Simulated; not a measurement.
Polarisabilities and homonuclear dispersion coefficients (atomic units). Code: a radial shooting solver on a logarithmic mesh with Libxc functionals. Model: scalar-relativistic Kohn-Sham, LDA (Slater exchange, Perdew-Wang correlation), spin-unpolarised, spherical densities, finite nucleus; Fermi nuclear charge, rms radius of each element as measured or else 0.836 A^(1/3) + 0.57 fm. Response by self-consistent Sternheimer equations with the Hartree and adiabatic LDA kernel, the relativistic mass of each level held fixed and spin-orbit coupling left out. For heavy and open-shell atoms this level of theory can miss by tens of per cent. "Uncoupled" leaves out the induced potential. Quadrupole and octupole values are given only where no p, d or f shell is open.

Ir: configuration [Xe] 4f14 5d7 6s2; alpha1 (bohr^3) 44.64; alpha1, uncoupled 92.57; C6 485.7; recommended alpha1 54 +/- 7
Yb+: configuration [Xe] 4f14 6s1; alpha1 (bohr^3) 52.73; alpha1, uncoupled 86.09; alpha2 (bohr^5) 730.5; alpha3 (bohr^7) 8541; C6 396.7; C8 24580
Rf+: configuration [Rn] 5f14 6d1 7s2; alpha1 (bohr^3) 44.13; alpha1, uncoupled 79.74; C6 460.5
Eu3+: configuration [Xe] 4f6; alpha1 (bohr^3) 6.171; alpha1, uncoupled 11.77; C6 34.68
Ac2+: configuration [Rn] 7s1; alpha1 (bohr^3) 48.69; alpha1, uncoupled 71.92; alpha2 (bohr^5) 2658; alpha3 (bohr^7) 9960; C6 447.9; C8 29690
Kr2+: configuration [Ar] 3d10 4s2 4p4; alpha1 (bohr^3) 7.467; alpha1, uncoupled 11.78; C6 37.01
Ti: configuration [Ar] 3d2 4s2; alpha1 (bohr^3) 93.53; alpha1, uncoupled 180.7; C6 1052; recommended alpha1 87 +/- 10
Mg+: configuration [Ne] 3s1; alpha1 (bohr^3) 29.56; alpha1, uncoupled 36.88; alpha2 (bohr^5) 172.9; alpha3 (bohr^7) 1923; C6 120.5; C8 4467

Recommended values: Schwerdtfeger and Nagle, table of static dipole polarisabilities (2023 update), measured or computed.

Beside tabulated values, note that spin-unpolarised runs miss the spin-polarisation part of the exchange energy of open shells.

Timing: 8 timed runs behind this took 0.34 to 2.6 s of wall time each (median 1.6 s), on one thread (processor not recorded).
